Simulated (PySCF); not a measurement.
(Z)-3-methyl-2-hexene, C7H14

Geometry:
| atom | x (Å) | y (Å) | z (Å) |
| --- | --- | --- | --- |
| C1 | -2.336 | -0.708 | 0.657 |
| C2 | -1.766 | 0.636 | 0.339 |
| C3 | -0.613 | 0.904 | -0.262 |
| C4 | -0.174 | 2.318 | -0.509 |
| C5 | 0.365 | -0.145 | -0.720 |
| C6 | 1.297 | -0.574 | 0.419 |
| C7 | 2.293 | -1.634 | -0.033 |
| H8 | -2.455 | -0.813 | 1.736 |
| H9 | -3.325 | -0.806 | 0.208 |
| H10 | -1.709 | -1.518 | 0.300 |
| H11 | -2.395 | 1.464 | 0.647 |
| H12 | -0.860 | 3.031 | -0.059 |
| H13 | -0.125 | 2.514 | -1.581 |
| H14 | 0.821 | 2.482 | -0.097 |
| H15 | -0.160 | -1.024 | -1.098 |
| H16 | 0.968 | 0.256 | -1.538 |
| H17 | 0.698 | -0.963 | 1.244 |
| H18 | 1.838 | 0.299 | 0.790 |
| H19 | 1.773 | -2.515 | -0.404 |
| H20 | 2.925 | -1.251 | -0.833 |
| H21 | 2.932 | -1.936 | 0.793 |

Computed with GIAO CAM-B3LYP/pcSseg-1 magnetisability, rotational g tensor and spin-rotation constants, non-relativistic, gas phase (PySCF). Geometry: GFN2-xTB.

Problem. Give the nuclear spin-rotation constants along the inertial axes (H = +C I·J) beside the isotropic shieldings.

Solution. Rotational constants 3.2754, 1.6644, 1.2048 GHz. A star marks the isotopologue with that one atom substituted, in its own axes.
```csv
atom,isotope,Caa (kHz),Cbb (kHz),Ccc (kHz),mean (kHz),σ (ppm)
H8,1H,-0.355,-0.128,-0.007,-0.163,30.1
H9,1H,-0.124,-0.149,-0.077,-0.116,30.2
H10,1H,-0.002,-0.155,-0.113,-0.090,30.0
H11,1H,0.179,-0.147,-0.103,-0.024,26.3
H12,1H,0.006,-0.170,-0.108,-0.091,30.2
H13,1H,-0.366,-0.116,-0.006,-0.163,29.9
H14,1H,-0.132,-0.134,-0.078,-0.115,29.9
H15,1H,-0.347,-0.038,-0.056,-0.147,29.4
H16,1H,-0.282,-0.044,-0.095,-0.141,30.3
H17,1H,-0.309,-0.040,-0.091,-0.147,30.5
H18,1H,-0.356,-0.047,-0.065,-0.156,30.3
H19,1H,-0.360,-0.056,-0.069,-0.162,30.8
H20,1H,-0.298,-0.050,-0.098,-0.149,30.9
H21,1H,-0.198,-0.173,-0.038,-0.136,30.5
C1,13C*,0.505,0.222,0.163,0.296,168.9
C2,13C*,1.205,0.629,0.236,0.690,56.1
C3,13C*,1.266,0.763,0.221,0.750,37.6
C4,13C*,0.532,0.226,0.213,0.324,157.2
C5,13C*,0.538,0.321,0.208,0.356,146.6
C6,13C*,0.499,0.288,0.183,0.324,157.5
C7,13C*,0.426,0.250,0.177,0.284,167.7
```
For the geometry as given, no vibrational averaging.

Problem. How do the rotational constants and the g tensor change when H8, H9, H10, H11, H12, H13, H14, H15, H16, H17, H18, H19, H20, H21 are replaced by deuterium?

Solution. Constants 2.4955, 1.3511, 0.9779 GHz; g -0.0082, -0.0033, -0.0003, against -0.0107, -0.0041, -0.0004 before.

Cost: the PySCF run behind this (21 atoms in its input) took 37 s on one thread of Arm Neoverse V2, with a peak memory of 1 GiB. The host was shared with other jobs, which can slow a run.
